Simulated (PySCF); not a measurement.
Lr⁹⁶⁺: ionisation energy

Lr⁹⁶⁺ [He] 2s2 2p3 (4S) → Lr⁹⁷⁺ [He] 2s2 2p2 (3P), as a difference of total energies. All numbers are calculated (PySCF 2.14, scalar relativity by spin-free X2C-1e, in an uncontracted even-tempered set (17 s from 95 bohr⁻², ratio 2.2; 13 p from 120 bohr⁻², ratio 2.2; 5 d from 450 bohr⁻², ratio 2.4; 5 f from 670 bohr⁻², ratio 2.4; 4 g from 1000 bohr⁻², ratio 2.4)). Correlated levels: nothing frozen; virtual orbitals above 40 to 60 times the deepest correlated orbital energy dropped. The calculations carry no spin-orbit coupling.

| method | ionisation energy (eV) |
| --- | --- |
| UHF | 35974.7 |
| LDA | 35961.0 |
| PBE | 35966.0 |
| PBE0 | 35968.5 |
| r2SCAN | 35976.3 |
| PBEsol | 35962.5 |
| BHandHLYP | 35972.2 |
| MP2 (all electrons) | 35975.6 |
| SCS-MP2 (all electrons) | 35975.1 |

Spin-orbit coupling is strong in these open shells (close to jj coupling). The scalar numbers leave it out and a first-order estimate fails, so it can dominate the gap to the real levels.

For this ion Breit and QED terms and the two-electron picture change, all absent here, outweigh the differences among the correlated methods.

For comparison: 33900 ± 400 eV (theoretical estimate listed by NIST; NIST Atomic Spectra Database, ionization energies).
